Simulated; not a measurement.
A nudged elastic band was laid between two geometries of H3P + H6OSi2 (13 atoms, charge 0, multiplicity 1).

All numbers below come from an electronic-structure code, RKS PBE-D4/def2-SVP.

```
movable images  : 7
climbing image  : yes
spring          : 5.0 eV/Å²
optimiser       : quadratic models (default)
start path      : through a guess of the saddle point
force threshold : 0.05 eV/Å
iteration limit : 60
end points      : relaxed
```

Initial state:

```xyz
13
Properties=species:S:1:pos:R:3
Si -0.200 0.124 0.099
Si -0.382 0.193 2.453
H -1.826 0.440 2.820
H 0.052 -1.083 3.125
H 0.431 1.333 3.008
H 1.227 0.187 -0.355
O -0.934 1.498 -0.558
H -1.855 1.641 -0.280
H -0.816 -1.157 -0.417
P 2.176 -3.069 0.888
H 0.751 -2.924 1.042
H 2.149 -2.496 -0.434
H 2.433 -1.791 1.502
```

Final state:

```xyz
13
Properties=species:S:1:pos:R:3
Si 0.490 -0.414 -0.890
Si 0.146 0.259 3.279
H -1.235 -0.299 3.084
H 0.423 0.301 4.760
H 0.248 1.650 2.729
H 1.681 0.490 -0.811
O -0.579 0.187 0.274
H -1.436 -0.272 0.336
H -0.119 -0.350 -2.269
P 1.193 -2.561 -0.605
H -0.151 -3.060 -0.448
H 1.382 -2.392 0.814
H 1.163 -0.645 2.641
```

(1) What changes between the two ends?

(2) Give the energies along the band, and the barrier.

(3) What is the geometry of the highest image?

Answers

(1) Bonds broken: Si1–Si2, P10–H13. Bonds formed: Si1–P10, Si2–H13. H3P + H6OSi2 becomes H4Si + H5OPSi.

(2) It converged. The highest image is number 3 of 0 to 8, 46.4 kcal/mol above the first end and 53.9 kcal/mol above the last; the last end lies 7.6 kcal/mol below the first. The profile has 2 maxima (images 3, 7) with wells between them (image 5): this band takes more than one step, which may be the mechanism or a detour left from its start path. Neighbouring images differ by up to 1.9 eV, so the band resolves the path poorly. A vibrational analysis at the climbing image gives one clearly imaginary mode, 850i cm⁻¹: a first-order saddle point. The orbitals stay closed-shell, which can raise the energy where a bond breaks towards radicals; this wasn't checked here.

| image | path coordinate (Å) | energy (kcal/mol) | Si1–Si2 (Å) | P10–H13 (Å) | Si1–P10 (Å) |
| --- | --- | --- | --- | --- | --- |
| 0 | 0.00 | 0.0 | 2.36 | 1.44 | 4.06 |
| 1 | 1.15 | 0.3 | 2.36 | 1.44 | 4.01 |
| 2 | 2.31 | 6.6 | 2.38 | 1.46 | 3.36 |
| 3 | 3.46 | 46.4 | 2.66 | 1.99 | 2.70 |
| 4 | 5.27 | 2.4 | 3.61 | 2.31 | 2.31 |
| 5 | 7.08 | -6.2 | 4.28 | 3.02 | 2.29 |
| 6 | 8.89 | -6.2 | 4.04 | 3.38 | 2.29 |
| 7 | 10.69 | -5.4 | 4.32 | 4.67 | 2.29 |
| 8 | 12.50 | -7.6 | 4.24 | 3.77 | 2.28 |

(3) 
```xyz
13
Properties=species:S:1:pos:R:3
Si 0.275 -0.262 0.043
Si -0.087 0.169 2.640
H -1.587 0.167 2.719
H 0.457 -0.729 3.723
H 0.498 1.540 2.776
H 1.576 0.307 -0.409
O -0.681 1.167 0.065
H -1.640 0.992 0.015
H -0.619 -1.232 -0.671
P 1.810 -2.406 0.621
H 0.688 -3.306 0.742
H 1.822 -2.529 -0.817
H 0.693 -0.983 1.446
```

Time of the run: 4.7 min on 4 threads of Arm Neoverse V2, with other jobs on the host, peak memory 0.16 GiB.
